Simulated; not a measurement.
A series at Ti: from `CC1=CC(C(F)(F)F)=[O+][Ti-]([OH])([OH])([OH])[O]1`, ligands are replaced one by one, each step taking up HCl and setting free H₂O; n counts the steps. PBE0-D4/def2-TZVP geometries. Each molecule was computed in one conformer, which needn't be the lowest.

```csv
n,molecule,"HOMO energy, ωB97M-V/def2-TZVPP (eV)"
0,`CC1=CC(C(F)(F)F)=[O+][Ti-]([OH])([OH])([OH])[O]1`,-9.89
1,`CC1=CC(C(F)(F)F)=[O+][Ti-]([OH])([OH])([Cl])[O]1`,-10.15
2,`CC1=CC(C(F)(F)F)=[O+][Ti-]([OH])([Cl])([Cl])[O]1`,-10.40
3,`CC1=CC(C(F)(F)F)=[O+][Ti-]([Cl])([Cl])([Cl])[O]1`,?
```

By hand: fit a straight line y = ȳ + b (n − n̄) to the 3 given rows and predict n = 3.

n̄ = 1.000, ȳ = -10.147; Σ(n − n̄)(y − ȳ) = -0.510, Σ(n − n̄)² = 2.000, so b = -0.255 eV a step. Prediction: -10.147 + (-0.255) × (2.000) = -10.66 eV.

By hand: compare with the computed value, -10.44 eV, and give the steps along the whole series.

The line misses by 0.22 eV (computed minus predicted). Steps: -0.26, -0.25, -0.04 eV.

The steps shrink at each stage, from -0.26 to -0.04 eV, so the series is curved and an end member is harder to predict than an inner one. The highest orbital can change its character along such a series. The miss is 40.0 % of the series' range.

Wall-clock times of runs on species here (18 to 21 atoms): PBE0-D4/def2-TZVPP single point (4 runs), 2.4 to 2.7 s each; PBE0-D4/def2-TZVP relaxation (4 runs), 11 to 65 s each. They ran on one NVIDIA H100 GPU, with 10 to 11 threads of AMD EPYC 7R13. The hosts were shared, so the times are rough. The program was a development build.
